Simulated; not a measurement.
Saddle point of C$_{2}$H$_{7}$ClSi, singlet (C₂H₇ClSi (CC[SiH2]Cl) → SiH₃Cl ([SiH3][Cl]) + C₂H₄ (C=C); bonds formed: Si1–H4; bonds broken: Si1–C2, C3–H4), PBE0-D4/def2-TZVP structure:

```xyz
11
angstrom
Si -0.6404 0.9382 0.0232
C 1.1243 -0.2661 -0.2637
C 0.1795 -1.2138 0.1471
H -1.2220 -0.4897 0.4130
H -0.8673 0.6772 -1.4129
H -0.1033 1.1302 1.3858
Cl -1.6377 2.8134 -0.0085
H 1.8721 0.0716 0.4410
H 1.3945 -0.2110 -1.3095
H 0.1889 -1.5840 1.1665
H -0.2884 -1.8661 -0.5821
```

Energies are electronic, without zero-point energy. Barriers and step energies count from the start structure reached by relaxing down the imaginary mode; all methods use the PBE0-D4 structures, on which another method's saddle can fall below an end. Basis: def2-TZVPP, with def2-QZVPP for the basis limit; cores frozen in the correlated methods. B3LYP uses VWN-RPA correlation. Extrapolation: Hartree–Fock as exp(−7.88 √X), correlation as X^−2.97.

| method | barrier (kcal/mol) | step energy (kcal/mol) |
| --- | --- | --- |
| SPW92 | 61.71 | 40.46 |
| PBE-D4 | ? | 34.11 |
| BLYP-D4 | 67.99 | 28.27 |
| r2SCAN-D4 | 68.71 | 34.77 |
| B97M-V | ? | 33.67 |
| PBE0-D4 | 70.80 | 36.57 |
| B3LYP-D4 | 72.77 | 30.83 |
| r2SCAN0-D4 | 72.89 | 36.54 |
| BHLYP-D4 | 79.82 | 32.92 |
| CAM-B3LYP-D4 | 76.27 | 32.90 |
| wB97X-V | 76.24 | 35.09 |
| wB97M-V | 73.39 | 33.46 |
| B2PLYP | 74.26 | 31.49 |
| PBE-QIDH | 75.17 | 37.54 |
| RPA on PBE | ? | 30.50 |
| HF | 90.63 | 28.37 |
| MP2 | 75.13 | 34.75 |
| CCSD | 78.23 | 32.17 |
| CCSD(T) | 74.80 | 32.00 |

Question: Fill in the withheld barriers. (To be estimated.)

Answer: By the calculation: RPA on PBE 73.90; B97M-V 70.99; PBE-D4 64.65 kcal/mol. Each is the energy of the saddle less that of the start structure, by the same method.

For comparison, the barrier by CCSD(T) at an estimated basis limit (MP2 extrapolated from triple and quadruple zeta, plus CCSD(T) − MP2 in triple zeta) is 74.65 kcal/mol.

No T1 diagnostic of these runs exceeds 0.015. The end structure is not quite a true minimum (one mode of 34i cm⁻¹).

Labels in which every atom is bracketed show which atoms are joined, not bond orders.

For scale, one of the runs: CCSD(T)/def2-TZVPP, 244 basis functions, launched by `dft run in.yaml --threads 4 --pin off --events-out ev --progress --plain --max-ram 9574MiB`. The run took 86 s on 4 CPU threads of an Arm Neoverse V2 (shared host), with 4.6 GiB of host memory at its peak.
